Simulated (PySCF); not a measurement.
## `C#CC=C=C=CCl`, C$_{6}$H$_{3}$Cl

Geometry:
| atom | x (Å) | y (Å) | z (Å) |
| --- | --- | --- | --- |
| C1 | 2.667 | 1.744 | -0.083 |
| C2 | 1.958 | 0.768 | 0.058 |
| C3 | 1.158 | -0.388 | 0.231 |
| C4 | -0.161 | -0.418 | 0.049 |
| C5 | -1.416 | -0.466 | -0.119 |
| C6 | -2.724 | -0.487 | -0.301 |
| Cl7 | -3.681 | -1.902 | -0.082 |
| H8 | 3.290 | 2.610 | -0.208 |
| H9 | 1.663 | -1.315 | 0.535 |
| H10 | -3.294 | 0.396 | -0.604 |

Computed with quadratic response PBE0/def2-SVPD first hyperpolarisability, Taylor convention, gas phase (PySCF). Geometry: PBE0-D3(BJ)/def2-SVP.

Q: Give the tensor of the static β(0;0,0) in the axes of these coordinates.

A: In au, Taylor convention; rows are the first index (the induced dipole):
```csv
,xx,yy,zz,xy,xz,yz
x,-63.4,-54.2,-9.8,-67.6,+11.4,+1.7
y,-67.6,-30.9,-2.5,-54.2,+1.7,-1.3
z,+11.4,-1.3,-2.5,+1.7,-9.8,-2.5
```
Norm of βᵢ = ⅓ Σⱼ (βᵢⱼⱼ + βⱼᵢⱼ + βⱼⱼᵢ): 162.8 au, hyper-Rayleigh value 68.6 au.

The PySCF run behind this (10 atoms in its input) took 17 s of wall time on one thread of Arm Neoverse V1, with a peak memory of 0.62 GiB. The host was shared, so the time is rough.
